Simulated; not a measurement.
`BO[SiH3]` and `[SiH3][O][ZnH]` differ in one atom or group.

PBE0-D4/def2-TZVP geometries, multiplicity 1.

Scalar relativity is left out up to krypton.

```csv
property,`BO[SiH3]`
HOMO–LUMO gap (ωB97M-V/def2-TZVPP) / eV,12.08
HOMO–LUMO gap (PBE/def2-TZVPP) / eV,5.35
HOMO energy (PBE/def2-TZVPP) / eV,-7.03
"ideal-gas entropy at 298 K and 1 bar (rigid rotor, harmonic PBE0-D4/def2-TZVP) / J/(mol·K)",292
LUMO energy (PBE0/def2-TZVPP) / eV,-0.65
LUMO energy (B3LYP/def2-TZVPP) / eV,-0.91
```

Task: What does the change do to each property? (Estimate.)

Result: the program gave:
```
                                                                                  property  `[SiH3][O][ZnH]`  shift
                                                   HOMO–LUMO gap (ωB97M-V/def2-TZVPP) / eV             11.39  -0.69
                                                       HOMO–LUMO gap (PBE/def2-TZVPP) / eV              5.43   0.08
                                                         HOMO energy (PBE/def2-TZVPP) / eV             -6.81   0.22
ideal-gas entropy at 298 K and 1 bar (rigid rotor, harmonic PBE0-D4/def2-TZVP) / J/(mol·K)               331     39
                                                        LUMO energy (PBE0/def2-TZVPP) / eV             -0.53   0.12
                                                       LUMO energy (B3LYP/def2-TZVPP) / eV             -0.82   0.09
```

With PBE0 the HOMO rises by 0.29 eV and the LUMO rises by 0.12 eV, so the gap narrows by about 0.17 eV. PBE moves the HOMO by 0.22 eV and ωB97M-V by 0.33 eV. The zero-point energy changes by -40.2 kJ/mol with -3 modes. Modes under 60 cm⁻¹, often nearly free rotors, make the harmonic entropy too high.

B3LYP here is the variant with VWN-RPA as its local correlation; programs differ in this.

Wall-clock times of runs on species here (7 to 8 atoms): PBE0-D4/def2-TZVPP single point (2 runs), 1 to 1.2 s each; B97M-V/def2-TZVPP single point (2 runs), 2.9 to 3.3 s each; wB97M-V/def2-TZVPP single point (2 runs), 3.7 to 3.9 s each; PBE0-D4/def2-TZVP relaxation (2 runs), 10 to 20 s each; PBE0-D4/def2-TZVP vibrational analysis (2 runs), 25 to 38 s each. They ran on 4 threads of Arm Neoverse V2 (where recorded). Some hosts were shared with other jobs. The program was a development build.
